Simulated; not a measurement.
The fermium ion Fm12+, 88 electrons, occupied as [Hg] 5f6 6p2. All-electron calculation, scalar-relativistic Kohn-Sham, LDA (Slater exchange, VWN5 correlation), spin-polarised, spherical densities, finite nucleus; open shells are filled with parallel spins first (spin-orbit coupling, left out, can overturn this in heavy ions); Fermi nuclear charge, rms radius 5.89 fm (estimated from 0.836 A^(1/3) + 0.57 fm). Program: a radial shooting solver on a logarithmic mesh with Libxc functionals. Some entries of the table are withheld. Estimate them.

| orbital | occ. | eigenvalue (eV) | <r> (bohr) | <r^2> (bohr^2) |
|---|---|---|---|---|
| 1s up | 1 | -142676.1 | 0.01201 | 0.0002052 |
| 1s down | 1 | -142676.0 | 0.01201 | 0.0002052 |
| 2s up | 1 | -27749.14 | 0.05035 | 0.003030 |
| 2s down | 1 | -27748.97 | 0.05035 | 0.003030 |
| 2p up | 3 | -22361.17 | 0.04812 | 0.002846 |
| 2p down | 3 | -22360.96 | 0.04812 | 0.002846 |
| 3s up | 1 | -7351.288 | 0.1302 | 0.01945 |
| 3s down | 1 | -7349.997 | 0.1302 | 0.01945 |
| 3p up | 3 | -5883.699 | 0.1364 | 0.02162 |
| 3p down | 3 | -5882.341 | 0.1364 | 0.02162 |
| 3d up | 5 | -4767.858 | 0.1247 | 0.01815 |
| 3d down | 5 | -4766.729 | 0.1247 | 0.01815 |
| 4s up | 1 | -2118.617 | 0.2795 | 0.08813 |
| 4s down | 1 | -2117.600 | 0.2795 | 0.08813 |
| 4p up | 3 | -1640.429 | 0.3048 | 0.1054 |
| 4p down | 3 | -1639.455 | 0.3047 | 0.1054 |
| 4d up | 5 | -1215.612 | 0.3148 | 0.1139 |
| 4d down | 5 | -1214.540 | 0.3147 | 0.1138 |
| 4f up | 7 | -786.1926 | 0.3042 | 0.1074 |
| 4f down | 7 | -784.7824 | 0.3041 | 0.1073 |
| 5s up | 1 | -652.4656 | 0.5641 | 0.3554 |
| 5s down | 1 | -648.5174 | 0.5628 | 0.3539 |
| 5p up | 3 | -497.0472 | 0.6367 | 0.4543 |
| 5p down | 3 | -492.3289 | 0.6350 | 0.4519 |
| 5d up | 5 | (1) | 0.7227 | 0.5900 |
| 5d down | 5 | (2) | 0.7204 | 0.5863 |
| 6s up | 1 | -251.3794 | 1.117 | 1.381 |
| 6s down | 1 | -245.3208 | 1.120 | 1.390 |
| 5f up | 6 | -207.3092 | 0.8837 | 0.8961 |
| 6p up | 2 | -203.1488 | (3) | (4) |
| 5f down | 0 | -201.4262 | 0.8821 | 0.8944 |
| 6p down | 0 | -197.5939 | (5) | (6) |

Answer. 
(1) 5d up eigenvalue (eV): -348.6100
(2) 5d down eigenvalue (eV): -343.2739
(3) 6p up <r> (bohr): 1.281
(4) 6p up <r^2> (bohr^2): 1.819
(5) 6p down <r> (bohr): 1.291
(6) 6p down <r^2> (bohr^2): 1.847

Cost: the run behind this took 0.29 s (wall time) on one thread (processor not recorded).
